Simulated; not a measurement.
Reactions of CH7AlSSi (`[CH3][Al]([SiH3])[SH]`).

Computed with an electronic-structure code on PBE0-D4/def2-TZVP structures; ΔE is electronic, products minus reactants. CBS: MP2 limit from def2 TZ/QZ plus the TZ coupled-cluster correction, frozen cores. This one scheme is used for every species. Elements past krypton have def2 core potentials. For Te outer-core shells are correlated without core-valence functions, which leaves a few kJ/mol of doubt a bond. One conformer a species, not always the lowest.

Task: Order these by ΔE at CCSD(T)/CBS, lowest first. (Estimate.)
A. `[CH3][Al]([SiH3])[SH]` + `N[SiH2][TeH]` → `[CH3][Al]([NH2])[SH]` + `[SiH3][SiH2][TeH]`
B. `[CH3][Al]([SiH3])[SH]` + H–F → `[CH3][Al]([F])[SH]` + SiH₄
C. `[CH3][Al]([SiH3])[SH]` + `[SiH3]P` → `[SiH3]P[SiH3]` + `[CH3][AlH][SH]`
D. `[CH3][Al]([SiH3])[SH]` + H₂S → `[CH3][Al]([SH])[SH]` + SiH₄
E. `[CH3][Al]([SiH3])[SH]` + `CC(C)Cl` → `[CH3][Al]([SiH3])[Cl]` + `CC(C)S`
F. `[CH3][Al]([SiH3])[SH]` + `N#CO` → `N#CO[SiH3]` + `[CH3][AlH][SH]`
G. `[CH3][Al]([SiH3])[SH]` + H₂ → `[CH3][AlH][SH]` + SiH₄
H. `[CH3][Al]([SiH3])[SH]` + HCl → `[CH3][Al]([SH])[Cl]` + SiH₄

Result: B (-180.1 kJ/mol), H (-163.0 kJ/mol), D (-110.4 kJ/mol), F (-83.0 kJ/mol), E (-51.2 kJ/mol), A (-39.7 kJ/mol), C (-20.2 kJ/mol), G (-11.5 kJ/mol).

Largest T1 diagnostic: 0.014, for `N#CO`.

Wall-clock times of runs on species here: PBE0-D4/def2-TZVP vibrational analysis (19 runs), 0.15 s to 3.5 min each. They ran on 2 to 4 threads of various AMD EPYC and Arm Neoverse processors (where recorded). Some shared hosts; development build.
